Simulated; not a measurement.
All values below come from an electronic-structure code with frozen-core CCSD(T)/cc-pVTZ // PBE0-D3(BJ)/def2-TZVP.

Input:
```yaml
crystal:
  periodic: [false, false, false]
  atoms:
    - { symbol: O, position_ang: [-0.889759, 1.169881, -0.091402] }
    - { symbol: C, position_ang: [-0.720695, -0.020419, -0.003049] }
    - { symbol: Si, position_ang: [1.039173, -0.789511, 0.064338] }
    - { symbol: F, position_ang: [2.102784, 0.406865, -0.016561] }
    - { symbol: H, position_ang: [-1.531504, -0.766816, 0.046674] }
basis:
  gaussian: { orbitals: cc-pVTZ }
correlation:
  method: ccsd_t
magnetization:
  spin_polarized: true
  initial_magnetization: 2
```

Output:

```
WARN dft: RAYON_NUM_THREADS=2 ignored (pool sized by the plan → 2); use --threads N
Functional definition: HF
836 factors; integrals over basis functions are off by at most 1.2e-3 eV
mean field evaluation 1: about -13648.3377 eV, gradient 2.9e1 eV
mean field evaluation 2: about -13648.3492 eV, gradient 3.0e1 eV
mean field evaluation 4: about -13652.2718 eV, gradient 3.7e0 eV
mean field evaluation 8: about -13652.4933 eV, gradient 5.3e-1 eV
mean field evaluation 16: about -13652.8075 eV, gradient 5.5e-4 eV
mean field evaluation 32: about -13652.4511 eV, gradient 9.3e-2 eV
mean field evaluation 64: about -13650.9457 eV, gradient 5.7e0 eV
mean field evaluation 96: about -13649.6410 eV, gradient 1.4e-2 eV
mean field evaluation 128: about -13646.7204 eV, gradient 3.7e-1 eV
mean field evaluation 160: about -13648.7589 eV, gradient 9.2e-2 eV
mean field evaluation 192: about -13651.4816 eV, gradient 6.3e0 eV
mean field evaluation 224: about -13644.8041 eV, gradient 1.4e1 eV
mean field evaluation 256: about -13649.6410 eV, gradient 2.3e-2 eV
mean field evaluation 288: about -13649.4869 eV, gradient 2.7e0 eV
mean field evaluation 320: about -13652.4787 eV, gradient 1.0e-1 eV
mean field -13652.80752813 eV, -501.7314224534 hartree, gradient 2.1e-6 eV, S^2 2.072079; 7 other end points of the search recorded, 0 dependent functions left out
determinant -13652.80752813 eV, -501.7314224534 hartree, with singles and doubles -13672.64847745 eV, -502.4605638922 hartree
determinant -13652.49499450 eV, -501.7199370543 hartree, with singles and doubles -13672.57927052 eV, -502.4580205843 hartree
determinant -13652.45127322 eV, -501.7183303271 hartree, with singles and doubles -13672.70916378 eV, -502.4627940738 hartree
determinant -13650.54441761 eV, -501.6482546759 hartree, with singles and doubles -13669.43569128 eV, -502.3424961782 hartree
determinant -13649.66030237 eV, -501.6157640399 hartree, with singles and doubles -13669.48365765 eV, -502.3442589100 hartree
determinant -13649.64102726 eV, -501.6150556929 hartree, with singles and doubles -13668.42471020 eV, -502.3053433089 hartree
determinant -13649.58060819 eV, -501.6128353328 hartree, with singles and doubles -13670.23565539 eV, -502.3718943172 hartree
determinant -13652.80752813 eV, -501.7314224534 hartree, with singles and doubles -13672.65749311 eV, -502.4608952116 hartree
determinant -13652.49499450 eV, -501.7199370543 hartree, with singles and doubles -13672.59114436 eV, -502.4584569402 hartree
determinant -13652.45127322 eV, -501.7183303271 hartree, with singles and doubles -13672.66387839 eV, -502.4611298664 hartree
8 core orbitals not correlated
reference -13652.45127322 eV, -501.7183303271 hartree; 12, 10 occupied and 118, 120 virtual orbitals, 836 factors
second order -19.77160329 eV of doubles, -0.00000000 eV of singles
cycle   1  -20.21260439 eV  change    7.8e-7 eV  update   2.4e-6
perturbative correction -0.94534965 eV, -0.0347409587 hartree
Total energy: -13673.60922726 eV, -502.4958707965 hartree
```
